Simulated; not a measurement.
Start from `CBCN` and change one atom or group to get `CBC(C)N`.

PBE0-D4/def2-TZVP geometries, multiplicity 1. Each molecule was computed in one conformer, which needn't be the lowest.

| property | `CBCN` |
| --- | --- |
| HOMO–LUMO gap (PBE/def2-TZVPP) / eV | 3.53 |
| LUMO energy (ωB97M-V/def2-TZVPP) / eV | 1.26 |
| HOMO energy (PBE/def2-TZVPP) / eV | -5.22 |
| HOMO energy (ωB97M-V/def2-TZVPP) / eV | -9.12 |
| HOMO–LUMO gap (B3LYP/def2-TZVPP) / eV | 5.56 |
| HOMO energy (B3LYP/def2-TZVPP) / eV | -6.47 |

Task: Give the same properties after the change, and the shifts. (Best estimate.)

Result: The calculation gave: 
| property | `CBC(C)N` | shift |
| --- | --- | --- |
| HOMO–LUMO gap (PBE/def2-TZVPP) / eV | 3.56 | 0.03 |
| LUMO energy (ωB97M-V/def2-TZVPP) / eV | 1.18 | -0.08 |
| HOMO energy (PBE/def2-TZVPP) / eV | -5.29 | -0.07 |
| HOMO energy (ωB97M-V/def2-TZVPP) / eV | -9.14 | -0.02 |
| HOMO–LUMO gap (B3LYP/def2-TZVPP) / eV | 5.55 | -0.01 |
| HOMO energy (B3LYP/def2-TZVPP) / eV | -6.51 | -0.04 |

B3LYP here is the variant with VWN-RPA as its local correlation; programs differ in this.

Positive LUMOs are unbound, so they and the gaps depend on the basis.

Wall-clock times of runs on species here (12 to 15 atoms): PBE0-D4/def2-TZVPP single point (2 runs), 3.4 to 3.5 s each on 2 to 4 threads; PBE0-D4/def2-TZVP vibrational analysis, 3.1 min on 2 threads. The processor was Arm Neoverse V1. The hosts were shared with other jobs. The program was a development build.
